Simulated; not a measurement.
Reaction (redistribution): `C=C[SiH]([SiH3])Cl` + `O[SiH2]O[SiH2]F` → `O[SiH2][SiH]([SiH3])Cl` + `C=CO[SiH2]F`

Isolated molecules relaxed with PBE0-D4/def2-TZVP; ΔE leaves out vibrations. CCSD(T)/CBS adds triple-zeta CCSD(T) − MP2 to the extrapolated MP2 energy (def2 sets, frozen cores). DFT in def2-TZVPP. Each species was taken in one conformer, which may not be the lowest.

`C=C[SiH]([SiH3])Cl`:

Z-matrix (Å, degrees):
```
Si
C 1 1.852
Cl 1 2.071 2 109.7
Si 1 2.340 2 112.4 3 -118.6
H 1 1.487 2 108.3 3 117.3
C 2 1.331 1 122.0 3 -122.8
H 2 1.088 1 119.1 3 59.2
H 4 1.487 1 110.2 2 176.6
H 4 1.487 1 109.4 2 56.6
H 4 1.488 1 110.0 2 -63.0
H 6 1.087 2 121.7 1 2.3
H 6 1.086 2 122.2 1 -177.8
```

`O[SiH2]O[SiH2]F`:

```xyz
10

O    -1.423    0.409   -1.883
Si   -1.047    0.768   -0.333
O     0.427    0.181    0.071
Si    1.302   -0.923    0.865
F     1.807   -0.295    2.239
H    -0.967    0.875   -2.585
H    -2.086    0.113    0.489
H    -0.988    2.234   -0.127
H     0.476   -2.105    1.199
H     2.498   -1.257    0.065
```

`O[SiH2][SiH]([SiH3])Cl`:

```xyz
12

O     0.754   -2.727    1.018
Si    1.172   -1.169    0.677
Si   -0.778    0.081    0.286
Si   -0.475    2.064   -0.918
Cl   -1.956   -1.206   -0.862
H     0.061   -3.112    0.476
H     1.935   -0.661    1.843
H     2.029   -1.075   -0.539
H    -1.540    0.344    1.537
H    -1.784    2.714   -1.190
H     0.204    1.759   -2.204
H     0.377    2.988   -0.123
```

`C=CO[SiH2]F`:

```xyz
10

C    -1.660   -0.975   -0.847
C    -0.441   -0.553   -0.558
O    -0.213    0.531    0.233
Si    1.228    1.010    0.839
F     1.592    0.164    2.139
H    -2.537   -0.479   -0.452
H    -1.788   -1.834   -1.490
H     0.450   -1.042   -0.949
H     1.068    2.419    1.234
H     2.301    0.759   -0.149
```

| level | ΔE (kcal/mol) | difference from CCSD(T)/CBS |
| --- | --- | --- |
| PBE-D4 | 39.7 | -9.7 |
| r2SCAN-D4 | 45.4 | -4.0 |
| PBE0-D4 | 42.9 | -6.5 |
| ωB97X-V | 46.1 | -3.3 |
| B2PLYP | 48.7 | -0.7 |
| PBE | 39.8 | -9.6 |
| r2SCAN | 45.4 | -4.0 |
| PBE0 | 43.0 | -6.4 |
| HF/def2-TZVPP | 53.3 | 3.9 |
| CCSD/def2-TZVPP | 49.8 | 0.4 |
| CCSD(T)/def2-TZVPP | 49.0 | -0.4 |
| MP2/def2-QZVPP | 52.3 | 2.9 |
| SCS-MP2/def2-QZVPP | 52.2 | 2.8 |
| HF/CBS(def2) | 54.0 | 4.6 |
| MP2/CBS(def2) | 52.2 | 2.8 |
| CCSD/CBS(def2) | 50.2 | 0.8 |
| CCSD(T)/CBS | 49.4 | 0 |

Largest T1 diagnostic among the species: 0.012.

From PBE to PBE0 (25 % exact exchange), in def2-TZVPP and without D4, ΔE moves by +3.2 kcal/mol. In def2-TZVPP, CCSD(T) changes the Hartree–Fock value by −4.3 kcal/mol (the triples alone add −0.8 kcal/mol) and MP2 changes it by −1.4 kcal/mol.

CCSD(T)/CBS has its own doubt, a few kJ/mol and more with outer-core shells, so smaller differences from it don't rank the levels.

Wall times of runs on species here (10 to 12 atoms): PBE-D4/def2-TZVPP single point (4 runs), 2 to 3 s each; PBE0-D4/def2-TZVPP single point (4 runs), 2.2 to 4.6 s each; wB97X-V/def2-TZVPP single point (4 runs), 6 to 11 s each; MP2/def2-QZVPP single point (4 runs), 17 to 27 s each; PBE0-D4/def2-TZVP vibrational analysis (2 runs), 2 to 2.4 min each; CCSD(T)/def2-TZVPP single point (4 runs), 1.8 to 4.1 min each. They ran on 4 threads of various Arm Neoverse and Intel Xeon processors. The hosts were shared, and the program was a development build.
